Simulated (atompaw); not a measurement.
# Scattering properties, PAW (atompaw) potential for At (Z = 85)

astatine (At), PAW, made with atompaw 4.2.0.5 (PBE, scalar-relativistic). Core [Xe] 4f14, reference 5d10 6s2 6p4.75 (charge +0.25). Waves: 6s (bound): rc 1.70 bohr; 6s channel at 0.25 Ry: rc 2.50 bohr; 6p (bound): rc 2.50 bohr; 6p channel at -1 Ry: rc 2.50 bohr; 5d (bound): rc 1.75 bohr; 5d channel at -0.45 Ry: rc 2.50 bohr. Local part: bessel scheme, radius 2.10 bohr. Core correction: smooth core density matched at 1.25 bohr. Augmentation charge: sinc compensation charge, radius 2.15 bohr; PAW radius 2.50 bohr; waves and projectors: custom rrkj gramschmidtortho.

The phase is arctan(r·u′/u) with u = r·R(r), unwrapped; energies in Ry, scanned from -5 to 5 Ry. A pole is an energy at which the radial function vanishes at the test radius. The pseudo phase is shifted by a multiple of π to meet the all-electron one at the reference energy, and phase errors are pseudo minus all-electron; the curves can meet again beyond the range given. Levels narrower than the energy grid can be missing from the lists of poles.

```csv
channel,radius (bohr),reference energy (Ry),"poles, all-electron","poles, pseudo",unbroken range about the reference energy with phases within 0.05 rad,phase error 1 Ry above the reference energy (rad)
s,2.50,-1.57,-0.55,-0.55,below 2.9,-0.000
p,2.50,-0.63,1.39,1.38,below 3.8,-0.000
d,2.50,-3.07,"-2.99, 4.35","-2.99, 4.39",the whole range,-0.000
```

Phases in the s channel:

```
E (Ry)  all-electron  pseudo
 -5.00         1.345   1.345
 -4.52         1.323   1.323
 -4.04         1.292   1.292
 -3.56         1.246   1.246
 -3.08         1.166   1.166
 -2.60         0.989   0.989
 -2.12         0.352   0.352
 -1.64        -0.999  -0.999
 -1.16        -1.406  -1.406
 -0.68        -1.546  -1.546
 -0.20        -1.622  -1.622
  0.28        -1.677  -1.678
  0.76        -1.727  -1.728
  1.24        -1.780  -1.781
  1.72        -1.846  -1.847
  2.20        -1.941  -1.947
  2.68        -2.106  -2.128
  3.16        -2.459  -2.562
  3.64        -3.235  -3.542
  4.12        -3.962  -4.216
  4.60        -4.281  -4.498
```

Time and hardware: the atompaw run behind this took 66 s of wall time on one thread (processor not recorded).
